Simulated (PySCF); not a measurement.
C₂H₈N₂Si₂, SMILES N[Si@@H]1C=N[C@H]1[SiH3].

Geometry: PBE0-D3(BJ)/def2-SVP. The structure was generated by enumeration; whether it is a known compound was not checked. One conformer was computed; it need not be the lowest.

Two levels are set side by side: PBE/def2-TZVP (PySCF) and HF/def2-TZVP (PySCF). Same geometry, gas phase. Differences are taken from unrounded values.

| quantity | HF |
|---|---|
| orbital gap (eV) | 12.87 |
| highest occupied level (eV) | -10.21 |
| lowest empty level (eV) | 2.66 |
| dipole moment (D) | 3.58 |
| mean polarisability (bohr³) | 80.6 |

Q: What does PBE give, and how far is it from HF? (The exact figures need the calculation; the answer reports its results.)

A: 
```json
[
 {"quantity": "orbital gap (eV)", "PBE": "3.51", "PBE minus HF": "-9.36"},
 {"quantity": "highest occupied level (eV)", "PBE": "-5.52", "PBE minus HF": "4.68"},
 {"quantity": "lowest empty level (eV)", "PBE": "-2.01", "PBE minus HF": "-4.68"},
 {"quantity": "dipole moment (D)", "PBE": "3.35", "PBE minus HF": "-0.24"},
 {"quantity": "mean polarisability (bohr³)", "PBE": "90.9", "PBE minus HF": "10.3"}
]
```

PBE's occupied levels lie high since its potential decays too fast outside the molecule; exact exchange lowers them and widens the gap. Loosely held outer electrons make PBE densities more polarisable. Differences between two approximate levels are no errors against the true value.

Rough cost on one machine, each run with all the roots and properties that it gave: HF against PBE about 1/3.
